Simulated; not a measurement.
Species: Am46+. Configuration: [Kr] 4d10 4f3 (the NIST ground configuration). All-electron calculation, Dirac Kohn-Sham, LB94 model potential, spin-unpolarised, spherical densities, finite nucleus; open shells fill j = l - 1/2 first; Fermi nuclear charge, rms radius 5.9048 fm. Program: a radial shooting solver on a logarithmic mesh with Libxc functionals.

Unscreened Slater integrals over Kohn-Sham orbitals (eV). Large and small components are both included. Empty in this configuration: 4f7/2.

integral,value
"F0(4f5/2,4f5/2)",86.099
"F2(4f5/2,4f5/2)",45.988
"F4(4f5/2,4f5/2)",30.114
"F0(4f5/2,4d5/2)",80.788
"F2(4f5/2,4d5/2)",39.811
"F4(4f5/2,4d5/2)",25.697
"G1(4f5/2,4d5/2)",39.312
"G3(4f5/2,4d5/2)",27.412
"G5(4f5/2,4d5/2)",20.225
"F0(4f5/2,4d3/2)",82.040
"F2(4f5/2,4d3/2)",40.695
"G1(4f5/2,4d3/2)",41.563
"G3(4f5/2,4d3/2)",28.728
"F0(4f5/2,4p3/2)",80.281
"F2(4f5/2,4p3/2)",39.808
"G2(4f5/2,4p3/2)",30.092
"G4(4f5/2,4p3/2)",22.342
"F0(4f5/2,4f7/2)",85.543
"F2(4f5/2,4f7/2)",45.774
"F4(4f5/2,4f7/2)",29.994
"G2(4f5/2,4f7/2)",45.211
"G4(4f5/2,4f7/2)",29.641
"G6(4f5/2,4f7/2)",21.732
"F0(4d5/2,4d5/2)",77.783
"F2(4d5/2,4d5/2)",39.536
"F4(4d5/2,4d5/2)",26.884
"F0(4d5/2,4d3/2)",78.837
"F2(4d5/2,4d3/2)",39.928
"G2(4d5/2,4d3/2)",39.566
"G4(4d5/2,4d3/2)",26.917
"F0(4d5/2,4p3/2)",77.301
"F2(4d5/2,4p3/2)",39.427
"G1(4d5/2,4p3/2)",48.627
"G3(4d5/2,4p3/2)",31.221
"F0(4d5/2,4f7/2)",80.342
"F2(4d5/2,4f7/2)",39.848
"F4(4d5/2,4f7/2)",25.806
"G1(4d5/2,4f7/2)",39.842
"G3(4d5/2,4f7/2)",27.770
"G5(4d5/2,4f7/2)",20.487
"F0(4d3/2,4d3/2)",79.957
"F2(4d3/2,4d3/2)",40.433
"F0(4d3/2,4p3/2)",78.317
"F2(4d3/2,4p3/2)",39.714
"G1(4d3/2,4p3/2)",48.108
"G3(4d3/2,4p3/2)",31.014
"F0(4d3/2,4f7/2)",81.569
"F2(4d3/2,4f7/2)",40.704
"G3(4d3/2,4f7/2)",28.709
"G5(4d3/2,4f7/2)",21.098
"F0(4p3/2,4p3/2)",77.063
"F2(4p3/2,4p3/2)",39.946
"F0(4p3/2,4f7/2)",79.854
"F2(4p3/2,4f7/2)",39.868
"G2(4p3/2,4f7/2)",30.478
"G4(4p3/2,4f7/2)",22.607
"F0(4f7/2,4f7/2)",85.002
"F2(4f7/2,4f7/2)",45.581
"F4(4f7/2,4f7/2)",29.890
"F6(4f7/2,4f7/2)",21.917

Cost: the run behind this took 0.08 s of wall time on one thread (processor not recorded).
